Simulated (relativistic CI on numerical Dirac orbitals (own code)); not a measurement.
Inner-shell lines of Hs77+

Computed by Dirac-Coulomb-Breit CI, separate exchange-only KLI orbitals for each configuration, QED by a radiative potential, valence Slater integrals scaled by 0.85 (own radial code, finite nucleus).

Configurations in the expansion (outside the closed core 1s2 2s2 3s2 3p6 3d10): 2p6.4s2.4p, 2p5.4s2.4p.4d, 2p5.4s2.4p.5s, 2p5.4s2.4p.5d, 2p6.4s.4p2, 2p5.4s.4p2.5s. Levels of other configurations are missing.

The table holds the strongest lines. The upper levels have an inner-shell vacancy. Auger decay, open to those above the ionisation limit, is not computed, and radiative decays to configurations outside the model are missing too. Absolute energies can be off by a few tenths of a per cent, and at this charge the scaling can make term splittings too narrow, so close lines can change order. LS names give the leading component, which can be well under half, for lower levels too. Brackets number the levels in order of energy.

```
 E (eV)                       Upper                   Lower   A (s⁻¹)  gA (s⁻¹)
24724.5   2p5.4s2.4p.4d 2P_1/2 [24]  2p6.4s2.4p 2P°_1/2 [1]  3.35e+15  6.70e+15
24728.3   2p5.4s2.4p.4d 2D_3/2 [25]  2p6.4s2.4p 2P°_1/2 [1]  3.29e+15  1.32e+16
24728.9   2p5.4s2.4p.4d 2D_5/2 [46]  2p6.4s2.4p 2P°_3/2 [3]  2.42e+15  1.45e+16
24740.9   2p5.4s2.4p.4d 2D_5/2 [49]  2p6.4s2.4p 2P°_3/2 [3]  6.54e+14  3.92e+15
24742.3   2p5.4s2.4p.4d 2P_3/2 [50]  2p6.4s2.4p 2P°_3/2 [3]  2.55e+15  1.02e+16
24744.5   2p5.4s2.4p.4d 2S_1/2 [51]  2p6.4s2.4p 2P°_3/2 [3]  2.57e+15  5.14e+15
26890.7   2p5.4s2.4p.5d 2P_1/2 [74]  2p6.4s2.4p 2P°_1/2 [1]  1.57e+15  3.14e+15
26891.9   2p5.4s2.4p.5d 2D_3/2 [75]  2p6.4s2.4p 2P°_1/2 [1]  1.55e+15  6.19e+15
26901.4  2p5.4s2.4p.5d 2D_5/2 [127]  2p6.4s2.4p 2P°_3/2 [3]  7.49e+14  4.50e+15
26902.9  2p5.4s2.4p.5d 2P_3/2 [130]  2p6.4s2.4p 2P°_3/2 [3]  1.28e+15  5.11e+15
26905.5  2p5.4s2.4p.5d 2S_1/2 [132]  2p6.4s2.4p 2P°_3/2 [3]  1.44e+15  2.87e+15
26906.0  2p5.4s2.4p.5d 2D_5/2 [133]  2p6.4s2.4p 2P°_3/2 [3]  5.04e+14  3.03e+15
33325.4  2p5.4s2.4p.4d 2D_3/2 [156]  2p6.4s2.4p 2P°_1/2 [1]  2.48e+15  9.92e+15
33341.6  2p5.4s2.4p.4d 2P_1/2 [157]  2p6.4s2.4p 2P°_1/2 [1]  2.64e+15  5.28e+15
33344.7  2p5.4s2.4p.4d 4D_3/2 [167]  2p6.4s2.4p 2P°_3/2 [3]  1.94e+15  7.76e+15
33347.6  2p5.4s2.4p.4d 4P_1/2 [168]  2p6.4s2.4p 2P°_3/2 [3]  2.56e+15  5.12e+15
33348.5  2p5.4s2.4p.4d 2D_5/2 [169]  2p6.4s2.4p 2P°_3/2 [3]  2.51e+15  1.50e+16
35576.8  2p5.4s2.4p.5d 2D_3/2 [185]  2p6.4s2.4p 2P°_1/2 [1]  7.92e+14  3.17e+15
35595.2  2p5.4s2.4p.5d 4D_3/2 [214]  2p6.4s2.4p 2P°_3/2 [3]  8.67e+14  3.47e+15
35597.6  2p5.4s2.4p.5d 2D_5/2 [216]  2p6.4s2.4p 2P°_3/2 [3]  1.19e+15  7.12e+15
```

Cost: the calculation behind this took 1 s (wall time) on one thread (processor not recorded).
